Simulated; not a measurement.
The numbers below are computed, except where a source is named.
Question: Species: Ra II. Configuration: [Rn] 7s1 (the NIST ground configuration). Level of theory: scalar-relativistic Kohn-Sham, PBE, spin-polarised, spherical densities, point nucleus; open shells are filled with parallel spins first (spin-orbit coupling, left out, can overturn this in heavy ions) (a radial shooting solver on a logarithmic mesh with Libxc functionals). Some entries of the table are withheld. Estimate them.

orbital,occ.,eigenvalue (hartree),<r^2> (bohr^2)
1s up,1,-3831.112,0.0002957
1s down,1,-3831.111,0.0002957
2s up,1,-704.2327,0.004446
2s down,1,-704.2326,0.004446
2p up,3,-593.0957,0.003896
2p down,3,-593.0956,0.003896
3s up,1,-174.8455,0.02850
3s down,1,-174.8454,0.02850
3p up,3,-143.6398,0.03012
3p down,3,-143.6397,0.03012
3d up,5,-114.7842,0.02502
3d down,5,-114.7841,0.02502
4s up,1,-43.05616,0.1333
4s down,1,-43.05596,0.1333
4p up,3,-32.85103,0.1543
4p down,3,-32.85080,0.1543
4d up,5,-21.97691,0.1700
4d down,5,-21.97665,0.1700
4f up,7,-10.22431,0.1772
4f down,7,-10.22405,0.1772
5s up,1,-9.11983,0.5980
5s down,1,-9.11939,0.5979
5p up,3,-6.07568,0.7652
5p down,3,-6.07509,0.7651
5d up,5,-2.75281,1.129
5d down,5,-2.75178,1.129
6s up,1,-1.49406,(1)
6s down,1,-1.49158,(2)
6p up,3,-0.81765,4.921
6p down,3,-0.81189,4.852
7s up,1,(3),20.43
7s down,0,(4),19.45

Answer: 
(1) 6s up <r^2> (bohr^2): 3.133
(2) 6s down <r^2> (bohr^2): 3.121
(3) 7s up eigenvalue (hartree): -0.29338
(4) 7s down eigenvalue (hartree): -0.26580

Time and hardware: the calculation behind this took 0.27 s of wall time on one thread (processor not recorded).
